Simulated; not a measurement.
Cf I, 98 electrons, occupied as [Rn] 5f10.5 7s1.5 (fractional occupations, a model configuration). All-electron calculation, scalar-relativistic Kohn-Sham, PBEsol, spin-unpolarised, spherical densities, finite nucleus; Fermi nuclear charge, rms radius 5.84 fm (estimated from 0.836 A^(1/3) + 0.57 fm). Program: a radial shooting solver on a logarithmic mesh with Libxc functionals.

X-ray form factor f0, the Fourier transform of the density (f0(0) = 98):

sin(theta)/lambda (1/angstrom)  f0 (electrons)
0.05                                    96.490
0.1                                     92.852
0.15                                    88.330
0.2                                     83.497
0.25                                    78.646
0.3                                     73.995
0.4                                     65.769
0.5                                     59.036
0.6                                     53.482
0.8                                     44.778
1                                       38.262
1.25                                    32.022
1.5                                     26.997
2                                       19.533

Time and hardware: the calculation behind this took 0.18 s on one thread (processor not recorded).
